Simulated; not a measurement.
Values are calculated unless marked as measured or tabulated.
Coulomb parameter of the 5f shell of the fermium ion Fm2+ in the model configuration [Rn] 5f11 7p1, as a second difference U = [E(n + 0.5) + E(n - 0.5) - 2 E(n)] / (0.5)^2 with all orbitals relaxed. "Bare": the charge of the atom changes with n. "Screened": the 7p shell takes up the change at fixed total charge, which measures U(5f,5f) + U(7p,7p) - 2 U(5f,7p). Code: a radial shooting solver on a logarithmic mesh with Libxc functionals. Model: scalar-relativistic Kohn-Sham, BLYP, spin-unpolarised, spherical densities, finite nucleus; Fermi nuclear charge, rms radius 5.89 fm (estimated from 0.836 A^(1/3) + 0.57 fm). Estimate both.

Answer. U(bare) = 14.911 eV, U(screened by 7p) = 6.314 eV, against the Slater integral F0(5f,5f) = 23.299 eV with frozen orbitals.

Run times: 5 timed runs behind this took 0.17 to 0.19 s of wall time each (median 0.18 s), on one thread (processor not recorded).
